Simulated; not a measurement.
Question: All-electron atom: Mt in [Rn] 5f14 6d6 7s2 7p1 (a chosen configuration; the ground configuration is not known). Calculated with a radial shooting solver on a logarithmic mesh with Libxc functionals: Dirac Kohn-Sham, PBE, spin-unpolarised, spherical densities, point nucleus; open shells fill j = l - 1/2 first. Some entries of the table are withheld. Estimate them.

orbital  occ.  eigenvalue (Ry)  r(max) (bohr)
1s1/2       2        -13151.71       0.005604
2s1/2       2        -2636.958            (1)
2p1/2       2              (2)            (3)
2p3/2       4              (4)            (5)
3s1/2       2        -700.2584         0.1042
3p1/2       2        -662.5190        0.09537
3p3/2       4        -497.5361         0.1178
3d3/2       4              (6)        0.08924
3d5/2       6              (7)        0.09477
4s1/2       2        -196.5288         0.2310
4p1/2       2        -178.9229         0.2260
4p3/2       4        -132.4500         0.2673
4d3/2       4        -106.5626         0.2534
4d5/2       6        -98.88390         0.2641
4f5/2       6              (8)         0.2169
4f7/2       8              (9)         0.2214
5s1/2       2        -49.31332         0.4625
5p1/2       2        -41.72889         0.4690
5p3/2       4        -28.75281         0.5477
5d3/2       4        -18.13386           (10)
5d5/2       6        -16.28010           (11)
6s1/2       2         -8.40006         0.9314
6p1/2       2         -5.83737         0.9876
5f5/2       6         -3.97011         0.6494
5f7/2       8         -3.60941         0.6628
6p3/2       4         -3.35938          1.189
7s1/2       2         -0.69055          2.239
6d3/2       4         -0.65863          1.476
6d5/2       2         -0.48871          1.572
7p1/2       1         -0.24456          2.743
7p3/2       0         -0.09386          3.763

Answer: 
(1) 2s1/2 r(max) (bohr): 0.03629
(2) 2p1/2 eigenvalue (Ry): -2551.813
(3) 2p1/2 r(max) (bohr): 0.02420
(4) 2p3/2 eigenvalue (Ry): -1865.526
(5) 2p3/2 r(max) (bohr): 0.03572
(6) 3d3/2 eigenvalue (Ry): -443.8374
(7) 3d5/2 eigenvalue (Ry): -414.8370
(8) 4f5/2 eigenvalue (Ry): -64.84929
(9) 4f7/2 eigenvalue (Ry): -62.61723
(10) 5d3/2 r(max) (bohr): 0.5691
(11) 5d5/2 r(max) (bohr): 0.5918

The run behind this needed 0.27 s of wall time on one thread (processor not recorded).
